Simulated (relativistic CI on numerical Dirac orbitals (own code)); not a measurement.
## Radial parameters of Th44+

These numbers are calculated, not measured: Dirac-Coulomb-Breit CI, separate exchange-only KLI orbitals for each configuration, model QED, unscaled Slater integrals (own radial code, finite nucleus).

Slater integrals F^k, G^k are unscaled and averaged over j, outside the closed core [Ar] 3d10; ζ comes from projecting the Hamiltonian with its Breit term on Σ l·s of the shell.

- 4s2 4p6 4d9 4f: ζ(4d) = 154020, F^2(4d,4f) = 306020, F^4(4d,4f) = 198640, G^1(4d,4f) = 306760, G^3(4d,4f) = 213770, G^5(4d,4f) = 157750, ζ(4f) = 31186 cm⁻¹; <r>(4d) = 0.3295, <r^2>(4d) = 0.1243, <r>(4f) = 0.3058, <r^2>(4f) = 0.1061 (bohr units).
- 4s2 4p5 4d10 4f: ζ(4p) = 1.3024e+06, F^2(4p,4f) = 310840, G^2(4p,4f) = 243060, G^4(4p,4f) = 179280, ζ(4f) = 31089 cm⁻¹; <r>(4p) = 0.3269, <r^2>(4p) = 0.1213, <r>(4f) = 0.3059, <r^2>(4f) = 0.1061 (bohr units).
- 4s 4p6 4d10 4f: G^3(4s,4f) = 221270, ζ(4f) = 31379 cm⁻¹; <r>(4s) = 0.3123, <r^2>(4s) = 0.11, <r>(4f) = 0.3057, <r^2>(4f) = 0.106 (bohr units).

Averages of the first 10 configurations, taken without configuration mixing, which lowers the lowest level and can move excited configurations by several eV; other configurations of the list can lie among them:

```csv
Configuration,Parity,States,Average energy above the lowest level (eV)
4s2 4p6 4d10,even,1,0.1
4s2 4p6 4d9 4f,odd,140,308.8
4s2 4p5 4d10 4f,even,84,671.2
4s 4p6 4d10 4f,odd,28,991.6
4s2 4p6 4d9 5s,even,20,727.1
4s2 4p6 4d9 5p,odd,60,862.2
4s2 4p6 4d9 5d,even,100,1016.0
4s2 4p5 4d10 5s,odd,12,1090.6
4p6 4d10 4f2,even,91,1986.7
4p6 4d9 4f3,odd,3640,2296.3
```

The calculation behind this took 1.9 s on one thread of Arm Neoverse V1. The host was shared, so the time is rough.
